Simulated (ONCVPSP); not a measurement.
Building the ONCV potential for Ru (Z = 44) (PBEsol, non-relativistic).

ONCVPSP 4.0.1 was run on this input:

```
# ATOM AND REFERENCE CONFIGURATION
# atsym  z   nc   nv     iexc    psfile
  Ru 44.00    8    2  -116133      upf
#
#   n    l    f
    1    0    2.00
    2    0    2.00
    2    1    6.00
    3    0    2.00
    3    1    6.00
    3    2   10.00
    4    0    2.00
    4    1    6.00
    4    2    7.00
    5    0    1.00
#
# PSEUDOPOTENTIAL AND OPTIMIZATION
# lmax
    2
#
#   l,   rc,      ep,       ncon, nbas, qcut
    0    2.85    0.00    4    8    2.90
    1    2.65    0.18    5    9    2.80
    2    2.05    0.00    3    8    6.30
#
# LOCAL POTENTIAL
# lloc, lpopt,  rc(5),   dvloc0
    4    4    1.45    2.00
#
# VANDERBILT-KLEINMAN-BYLANDER PROJECTORs
# l, nproj, debl
    0    2    3.70
    1    2    3.00
    2    1    3.80
#
# MODEL CORE CHARGE
# icmod, fcfact, rcfact
    3    5.25    1.35
#
# LOG DERIVATIVE ANALYSIS
# epsh1, epsh2, depsh
   -2.00    5.00    0.02
#
# OUTPUT GRID
# rlmax, drl
    6.00    0.01
#
# TEST CONFIGURATIONS
# ncnf
    4
# nvcnf
#   n    l    f
    2
    4    2    7.00
    5    0    0.00
#
    2
    4    2    6.00
    5    0    0.00
#
    2
    4    2    5.00
    5    0    0.00
#
    2
    4    2    6.00
    5    0    2.00
#
```

Command:

```bash
oncvpspnr.x < Ru.dat > Ru.out
```

Output (shortened: citation, most of the input echo, consistency checks and plot data are left out):

```
ONCVPSP  (Optimized Norm-Conservinng Vanderbilt PSeudopotential)
scalar-relativistic version 4.0.1

#   n    l    f        energy (Ha)
    1    0    2.00    -7.8346858E+02
    2    0    2.00    -1.1059034E+02
    2    1    6.00    -1.0233551E+02
    3    0    2.00    -1.9384998E+01
    3    1    6.00    -1.6146443E+01
    3    2   10.00    -1.0183063E+01
    4    0    2.00    -2.6248651E+00
    4    1    6.00    -1.6622146E+00
    4    2    7.00    -2.0354871E-01
    5    0    1.00    -1.4405122E-01

Reference configufation results
  iterations    30
  all-electron total energy (Ha)   -4.44096293D+03

Begin loop to  construct optimized pseudo wave functions
and semi-local pseudopoentials for all angular momenta

   Wellstate for l =  0  n =  8
     eigenvalue =   3.5559
     asymptotic potential =   4.0559
     half-point radius =  4.5719

Calculating optimized projector #   1

 for l=   0

    Fraction of norm inside rc  0.354608
    Optimizing pswf for qcut=   2.90 a_B^-1,  ecut=   4.20 Ha
    Residual kinetic energy error=  6.09D-05 Ha
 ERROR pspot:  first pseudo wave function has node,          program will stop
 ERROR pspot: try changing psp parameters for this l
```

oncvpspnr.x prints “scalar-relativistic version” in its banner although the run is non-relativistic.

The run stopped because the optimised pseudo-wave of the first projector has a node, so the radial equation cannot be inverted for a potential.

The run took about 0.59 s on one core of a shared server CPU.
